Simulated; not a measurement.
Results at the PBE0-D4/def2-TZVP geometry: HOMO–LUMO gap (ωB97M-V/def2-TZVPP) 11.99 eV; size of the dipole moment (ωB97M-V/def2-TZVPP) 1.00 D; HOMO–LUMO gap (PBE/def2-TZVPP) 5.15 eV.

Each molecule was computed in one conformer, which needn't be the lowest.

Task: Which molecule gave them?
A. `O/C(Cl)=N/[SiH3]`
B. `C=N[SiH2][AlH][SiH3]`
C. `C=C(F)CCl`
D. `CC(N)[SiH2]N`

Result: A. The others give `C=N[SiH2][AlH][SiH3]`: 8.32, 1.23, 2.65; `C=C(F)CCl`: 11.73, 2.31, 5.08; `CC(N)[SiH2]N`: 11.05, 1.25, 4.97.

Wall-clock times of runs on species here: PBE0-D4/def2-TZVP vibrational analysis (2 runs), 2 to 6.2 min each. They ran on 2 to 4 threads of Arm Neoverse V1 or Intel Xeon at 2.5 GHz. Shared hosts; development build.
